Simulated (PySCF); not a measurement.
Structure from NMR data

An unknown has the formula C$_{4}$H$_{13}$FOSi$_{3}$. Its calculated NMR data are:

1H NMR (300 MHz, computed): δ 5.56 (m, 2H), 5.39 (m, 1H), 4.98 (t, 2H), 3.95 (s, 3H), 1.13 (m, 2H), 1.02 (m, 3H).

13C{1H} NMR (computed): δ 175.1 (C), 115.8 (CH), 8.6 (CH2), 6.8 (CH3).

- shielding tensors at PBE0/pcSseg-1 (GIAO)
- GFN2-xTB structure
- code: PySCF 2.14
- no solvent model, one computed conformer, equivalent nuclei averaged, non-relativistic

Shifts are taken against calculated references (same method and geometry level): 1H, 13C vs TMS.

Q: Choose the structure that fits.
A. C[SiH2]CO/C([SiH3])=C\[SiH2]F
B. CC[SiH2]O/C([SiH3])=C/[SiH2]F
C. CCO/C(=C\[SiH2]F)[SiH2][SiH3]
D. CO[SiH2]/C(=C\F)[SiH2][SiH2]C
E. C=C(F)[SiH2]O[SiH2][SiH](C)C

A: B. 

The formula gives 1 degree of unsaturation (no ring in the answer). 4 carbon signals for 4 carbons: no two carbons are equivalent. Carbon types of the structure: 1 × C, 1 × CH, 1 × CH2, 1 × CH3, leaving 7 H on heteroatoms. δC 175.1: alkene carbon bearing oxygen; an sp2 carbon further deshielded by the attached heteroatom. δC 115.8: β carbon of an enol-ether or enamine type C=C. δC 8.6: sp3 CH2 bonded to Si; an electropositive neighbour leaves it electron-rich and shielded. δC 6.8: methyl carbon; saturated and bonded to C and H only. δH 5.39: hydrogen on a β carbon of an enol-ether or enamine type C=C; a vinylic proton, deshielded by the sp2 carbon and the C=C anisotropy.

The others: CO[SiH2]/C(=C\F)[SiH2][SiH2]C has carbons computed at 169.5, 107.6, 53.7, -9.7, with a different DEPT pattern; C=C(F)[SiH2]O[SiH2][SiH](C)C would give 3 carbon signals, not 4; CCO/C(=C\[SiH2]F)[SiH2][SiH3] has carbons computed at 179.8, 122.7, 70.2, 17.8; C[SiH2]CO/C([SiH3])=C\[SiH2]F has carbons computed at 183.6, 105.9, 55.4, -8.6.

Splittings by 19F in the carbon and heteronuclear signals aren't shown, as no couplings were computed. Shifts are as computed. Against solution values, carbons near 30 ppm lie about +3 ppm off and those near 130 ppm about +5 ppm. Of 1211 compounds with measured shifts, 218 miss one by over three times the rms of a fit or turn the order of signals round; such compounds aren't used in these exercises. No couplings were computed; multiplicities are counted from neighbouring protons, with m where these are inequivalent, close in shift, in a saturated or five-membered ring or joined by F or P, and br s for small geminal =CH2 splittings.

Cost: 5 timed runs behind this (PBE0/pcSseg-1 NMR shielding; inputs of 22 atoms) needed 51 s to 1.7 min of wall time each (median 66 s), on one thread of Arm Neoverse V1 or Intel Xeon at 2.7 GHz. The hosts were shared, so the times are rough.
